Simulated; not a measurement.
Ti(NMe2)4 (C8H24N4Ti). Charge 0, multiplicity 1. Geometry r2SCAN-D4/def2-SVP, basis def2-TZVP.

| run | HOMO (eV) | LUMO (eV) |
| --- | --- | --- |
| A | -8.91 | 2.68 |
| B | -4.57 | -1.48 |
| C | -5.79 | -0.50 |
| D | -4.78 | -1.36 |

Single mean-field runs in def2-TZVP are fitted with def2-universal-jkfit.

Q: The runs used HF, PBE, PBE0, r2SCAN. Estimate which is which.

A: A HF (100 % exact exchange); B PBE (0 % exact exchange); C PBE0 (25 % exact exchange); D r2SCAN (0 % exact exchange). Exact exchange lowers occupied and raises empty levels; among semilocal functionals meta-GGAs tend to open the gap a little, and such runs are hard to tell apart. The gap grows from 3.09 eV (PBE) to 11.60 eV (HF).

Cost: 4 timed runs behind this (inputs of 37 atoms) needed 2.8 to 6 s of wall time each, on one NVIDIA H100 GPU, with 2 threads of AMD EPYC 7R13. The hosts and some GPUs were shared with other jobs. The program was a development build.
